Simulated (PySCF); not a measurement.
# Broadened absorption spectrum of C4H5BrO

Species: C4H5BrO.
Atom-mapped SMILES: `[CH2:1]=[CH:2][O:3][C:4](=[CH2:5])[Br:6]` (hydrogens: H7, H8 on C1; H9 on C2; H10, H11 on C5)

Computed, not measured: TDDFT CAM-B3LYP/def2-SVPD, vertical, gas phase, core orbitals frozen in the response in PySCF 2.14.0, density-fitted response routines. Isolated species at its PBE0-D3(BJ)/def2-SVP geometry (one conformer only). The CAM-B3LYP/def2-SVPD calculation is non-relativistic and has no spin–orbit coupling, an omission that weighs most on bromine. Torsions of this conformer, `[CH2:1]=[CH:2][O:3][C:4](=[CH2:5])[Br:6]`: C1–C2–O3–C4 175°, C2–O3–C4–C5 133°.

Broadening: Gaussians 0.5 eV wide at half height, area fixed by f = 4.319×10⁻⁹ ∫ε dν̃. The width is an assumption, not a result. The curve ends short of the highest state used, and states not computed would add to its high-energy end.

```json
{"λ (nm)": "197.3", "ε (L mol⁻¹ cm⁻¹)": "22335"}
{"λ (nm)": "199.2", "ε (L mol⁻¹ cm⁻¹)": "23158"}
{"λ (nm)": "201.1", "ε (L mol⁻¹ cm⁻¹)": "22663"}
{"λ (nm)": "203.0", "ε (L mol⁻¹ cm⁻¹)": "20891"}
{"λ (nm)": "204.9", "ε (L mol⁻¹ cm⁻¹)": "18137"}
{"λ (nm)": "206.8", "ε (L mol⁻¹ cm⁻¹)": "14846"}
{"λ (nm)": "208.7", "ε (L mol⁻¹ cm⁻¹)": "11486"}
{"λ (nm)": "210.6", "ε (L mol⁻¹ cm⁻¹)": "8430"}
{"λ (nm)": "212.5", "ε (L mol⁻¹ cm⁻¹)": "5906"}
{"λ (nm)": "214.4", "ε (L mol⁻¹ cm⁻¹)": "3993"}
{"λ (nm)": "216.3", "ε (L mol⁻¹ cm⁻¹)": "2654"}
{"λ (nm)": "218.1", "ε (L mol⁻¹ cm⁻¹)": "1825"}
{"λ (nm)": "220.0", "ε (L mol⁻¹ cm⁻¹)": "1295"}
{"λ (nm)": "221.9", "ε (L mol⁻¹ cm⁻¹)": "1003"}
{"λ (nm)": "223.8", "ε (L mol⁻¹ cm⁻¹)": "853"}
{"λ (nm)": "225.7", "ε (L mol⁻¹ cm⁻¹)": "775"}
{"λ (nm)": "227.6", "ε (L mol⁻¹ cm⁻¹)": "723"}
{"λ (nm)": "229.5", "ε (L mol⁻¹ cm⁻¹)": "672"}
{"λ (nm)": "231.4", "ε (L mol⁻¹ cm⁻¹)": "611"}
{"λ (nm)": "233.3", "ε (L mol⁻¹ cm⁻¹)": "539"}
{"λ (nm)": "235.2", "ε (L mol⁻¹ cm⁻¹)": "460"}
{"λ (nm)": "237.1", "ε (L mol⁻¹ cm⁻¹)": "379"}
{"λ (nm)": "239.0", "ε (L mol⁻¹ cm⁻¹)": "301"}
{"λ (nm)": "240.8", "ε (L mol⁻¹ cm⁻¹)": "236"}
{"λ (nm)": "242.7", "ε (L mol⁻¹ cm⁻¹)": "176"}
{"λ (nm)": "244.6", "ε (L mol⁻¹ cm⁻¹)": "128"}
{"λ (nm)": "246.5", "ε (L mol⁻¹ cm⁻¹)": "90"}
{"λ (nm)": "248.4", "ε (L mol⁻¹ cm⁻¹)": "61"}
{"λ (nm)": "250.3", "ε (L mol⁻¹ cm⁻¹)": "41"}
{"λ (nm)": "252.2", "ε (L mol⁻¹ cm⁻¹)": "27"}
{"λ (nm)": "254.1", "ε (L mol⁻¹ cm⁻¹)": "17"}
{"λ (nm)": "256.0", "ε (L mol⁻¹ cm⁻¹)": "11"}
{"λ (nm)": "257.9", "ε (L mol⁻¹ cm⁻¹)": "6"}
{"λ (nm)": "259.8", "ε (L mol⁻¹ cm⁻¹)": "4"}
{"λ (nm)": "261.7", "ε (L mol⁻¹ cm⁻¹)": "2"}
{"λ (nm)": "263.5", "ε (L mol⁻¹ cm⁻¹)": "1"}
```

(1) Where are the band maxima, and which computed states make them?

(2) On this curve, what absorbance would a 10⁻⁴ mol/L sample give at 248 nm over a 1 cm path?

(3) Coming from long wavelengths, where does ε first pass 100 L mol⁻¹ cm⁻¹?

Results:

(1) 199 nm (6.22 eV), ε about 23000, made up of S2 (83%) and S3 (16%) (ε in L mol⁻¹ cm⁻¹; maxima over ε = 5, shares over 10%). The states used: S1 5.45 eV (f 0.012); S2 6.17 eV (f 0.365); S3 6.43 eV (f 0.117); S4 6.63 eV (f 0.0001); S5 6.80 eV (f 0.041); S6 6.88 eV (f 0.151).

(2) 248 nm is 4.999 eV, where ε is about 67 L mol⁻¹ cm⁻¹, so A = ε c l ≈ 0.0067 (Beer–Lambert, with the gas-phase spectrum and the assumed width).

(3) At about 246 nm (5.04 eV), 0.41 eV below S1.

Time and hardware: the TDDFT CAM-B3LYP/def2-SVPD run behind this (11 atoms in its input) took 66 s (wall time) on one thread of AMD EPYC, with a peak memory of 0.84 GiB. The host was shared with other jobs, which can slow a run.
